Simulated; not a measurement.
Exchange energies: the exact (Fock) value of the Kohn-Sham orbitals and density-functional approximations, as 100 (|E| - |E exact|)/|E exact|, negative where the magnitude is too small. Species: Mc [Rn] 5f14 6d10 7s2 7p3; Se4+ [Ar] 3d10 4s2. Calculated with a radial shooting solver on a logarithmic mesh with Libxc functionals: non-relativistic Kohn-Sham, exchange-only B88, spin-polarised, spherical densities, point nucleus. Every spin shell is full or empty, so the densities are truly spherical. Functionals are evaluated on that one density, not self-consistently.

functional,Mc,Se4+
exact (hartree),-620.405,-84.0630
LDA,-3.26,-5.62
revPBE,-0.30,-0.10
RPBE,-0.27,-0.02
PW91,0.00,+0.13
PW86,-0.54,+0.19
SOGGA,-1.59,-2.50
EV93,-0.63,+0.22
TPSS,-0.54,+0.02
SCAN,-0.08,+0.30
r2SCAN,-0.29,+0.04

Run times: of two timed runs behind this, the shorter took 0.24 s of wall time and the longer 0.54 s, on one thread (processor not recorded).
